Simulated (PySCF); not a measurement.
Job file and geometry (Å, from GFN2-xTB) of an NMR shielding run on `COC[C@@H]1C[C@@H]1[SeH]`, C₅H₁₀OSe, GIAO PBE0/pcSseg-1 NMR shielding, non-relativistic, gas phase (PySCF 2.14.0, density-fitted response routines); density fitting, a coarse starting grid and PySCF grid level 2 are the driver's defaults:

```
$ OMP_NUM_THREADS=1 python probes_run.py task.json out

{"job": {"kind": "nmr", "xc": "PBE0", "basis": "pcSseg-1"}, "charge": 0, "multiplicity": 1}
C      2.123969     0.489158     1.105661
O      1.226457     1.031346     0.168443
C      0.716824     0.098517    -0.757516
C     -0.285778    -0.854532    -0.125092
C     -1.727078    -0.784199    -0.531529
C     -1.300072    -0.262129     0.804953
Se    -1.225547     1.655898     1.141352
H      1.646607    -0.265524     1.739564
H      2.455950     1.318204     1.726873
H      2.985500     0.038527     0.599322
H      0.225918     0.707403    -1.521473
H      1.537212    -0.465429    -1.222221
H      0.113306    -1.827834     0.137068
H     -2.303910    -1.697362    -0.566783
H     -1.993313    -0.066935    -1.294147
H     -1.570145    -0.818368     1.695714
H     -2.632898     1.715288     1.539363
```

Question: Write the output of this run.

Answer: 
```
coarse grid: 63136 points
cycle   1  E = -2672.3090781589  dE = -5.870e-02  |g| = 8.437e-01  |ddm| = 3.720e+00
cycle   2  E = -2672.2474712371  dE =  6.161e-02  |g| = 8.820e-01  |ddm| = 1.230e+00
cycle   3  E = -2672.3691581925  dE = -1.217e-01  |g| = 2.531e-01  |ddm| = 9.451e-01
cycle   4  E = -2672.3797591285  dE = -1.060e-02  |g| = 4.383e-02  |ddm| = 1.752e-01
cycle   5  E = -2672.3799863412  dE = -2.272e-04  |g| = 1.398e-02  |ddm| = 4.233e-02
cycle   6  E = -2672.3800327502  dE = -4.641e-05  |g| = 2.614e-03  |ddm| = 1.705e-02
cycle   7  E = -2672.3800342194  dE = -1.469e-06  |g| = 9.818e-04  |ddm| = 3.502e-03
final grid: 134048 points
cycle   8  E = -2672.3800729288  dE =  1.740e-07  |g| = 1.381e-03  |ddm| = 2.934e-03
cycle   9  E = -2672.3800723327  dE =  5.961e-07  |g| = 2.063e-03  |ddm| = 3.141e-03
cycle  10  E = -2672.3800734105  dE = -1.078e-06  |g| = 1.257e-04  |ddm| = 1.915e-03
cycle  11  E = -2672.3800734135  dE = -3.027e-09  |g| = 8.590e-06  |ddm| = 1.019e-04
cycle  12  E = -2672.3800734135  dE = -1.364e-11  |g| = 5.672e-06  |ddm| = 1.545e-05
converged SCF energy = -2672.3800734135

GIAO shielding tensors (ppm)
atom      isotropic    diamagn.    paramagn.     s11        s22        s33       span
  0 C      128.677     244.909    -116.232     94.127    109.371    182.534     88.406
  1 O      295.747     396.504    -100.756    257.349    309.181    320.712     63.363
  2 C      108.801     243.036    -134.235     77.173    100.631    148.600     71.427
  3 C      170.898     250.011     -79.113    133.198    171.202    208.293     75.095
  4 C      161.703     253.050     -91.346    131.589    157.653    195.868     64.279
  5 C      168.352     250.630     -82.277    130.603    160.768    213.685     83.082
  6 Se    1718.848    2997.057   -1278.209   1301.963   1611.906   2242.675    940.713
  7 H       28.064      30.477      -2.413     23.781     26.731     33.680      9.899
  8 H       27.950      28.406      -0.456     23.752     25.383     34.716     10.964
  9 H       28.693      28.602       0.090     24.588     25.821     35.670     11.082
 10 H       27.987      29.680      -1.693     23.334     28.053     32.574      9.241
 11 H       27.901      30.125      -2.224     22.488     27.604     33.611     11.123
 12 H       30.331      31.974      -1.643     23.703     27.326     39.964     16.262
 13 H       30.419      30.687      -0.268     24.764     25.914     40.578     15.813
 14 H       31.089      31.175      -0.087     25.076     30.125     38.064     12.988
 15 H       29.370      31.365      -1.995     20.704     27.184     40.222     19.518
 16 H       29.248      29.741      -0.493     19.351     25.624     42.769     23.417
```

Relativistic effects, spin–orbit coupling among them, are left out; they matter for Se and for the light atoms bonded to it.

Size and cost of the density-fitted run: 193 basis functions, 27 s wall time on 1 thread of an AMD EPYC 9R14, shared host; peak memory 0.87 GiB.
